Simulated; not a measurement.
Two structures of C2H4ClI, closed shell, reached by relaxing down either side of one saddle point (PBE0-D4/def2-TZVP). Energies are electronic, without zero-point energy. Basis: def2-TZVPP and def2-QZVPP; cores frozen in the correlated methods. Filled d shells of the heavier atoms are correlated. Core potentials replace the inner electrons of the atoms past krypton. The def2 sets are not built for correlating such inner shells, so the correlated values are less sure here. Extrapolation: Hartree–Fock as exp(−7.88 √X), correlation as X^−2.97. First:

```csv
atom,x (Å),y (Å),z (Å)
I1,-2.3498,-0.4969,0.1676
C2,-0.3331,-0.2161,-0.5406
Cl3,0.3478,-1.7374,-1.1316
H4,-0.4482,0.4315,-1.4050
C5,0.5313,0.3895,0.5305
H6,0.1149,1.3463,0.8501
H7,1.5367,0.5536,0.1340
H8,0.6005,-0.2706,1.3952
```

Second:

I1  (-2.385, -1.111, 1.888)
C2  (0.332, 0.128, -1.001)
Cl3  (0.512, -1.490, -1.543)
H4  (-0.261, 0.738, -1.671)
C5  (0.856, 0.583, 0.126)
H6  (0.701, 1.618, 0.405)
H7  (1.452, -0.044, 0.777)
H8  (-1.206, -0.423, 1.019)
(Å)

Task: Which bonds change from the first to the second?

Result: C₂H₄ClI (CC(Cl)I) → C₂H₃Cl (C=CCl) + HI; bonds formed: I1–H8; bonds broken: I1–C2, C5–H8.

Task: Give the saddle point's structure and its height above each. (Judge from chemistry; the value comes from the calculation.)

Result: Computed: 2.377 eV above the first and 1.450 eV above the second (CCSD(T) at an estimated basis limit (MP2 extrapolated from triple and quadruple zeta, plus CCSD(T) − MP2 in triple zeta)).
```json
{"atom": "I1", "x (Å)": "-2.3677", "y (Å)": "-0.8344", "z (Å)": "1.0473"}
{"atom": "C2", "x (Å)": "0.0866", "y (Å)": "-0.0292", "z (Å)": "-0.8441"}
{"atom": "Cl3", "x (Å)": "0.6220", "y (Å)": "-1.4014", "z (Å)": "-1.6107"}
{"atom": "H4", "x (Å)": "-0.7092", "y (Å)": "0.4987", "z (Å)": "-1.3551"}
{"atom": "C5", "x (Å)": "0.5962", "y (Å)": "0.3918", "z (Å)": "0.4015"}
{"atom": "H6", "x (Å)": "0.5264", "y (Å)": "1.4676", "z (Å)": "0.5620"}
{"atom": "H7", "x (Å)": "1.5289", "y (Å)": "-0.0665", "z (Å)": "0.7171"}
{"atom": "H8", "x (Å)": "-0.2831", "y (Å)": "-0.0265", "z (Å)": "1.0819"}
```

The T1 diagnostic stays at or below 0.041. The T1 diagnostic is large here, which may signal multireference character or strong orbital relaxation, so CCSD(T) is less sure.

For scale, one of the runs: CCSD(T)/def2-TZVPP, 210 basis functions, launched by `dft run in.yaml --threads 4 --pin off --events-out ev --progress --plain --max-ram 9574MiB`. The run took 78 s on 4 CPU threads of a Oxide Virtual Turin-like (shared host), with 3.3 GiB of host memory at its peak.
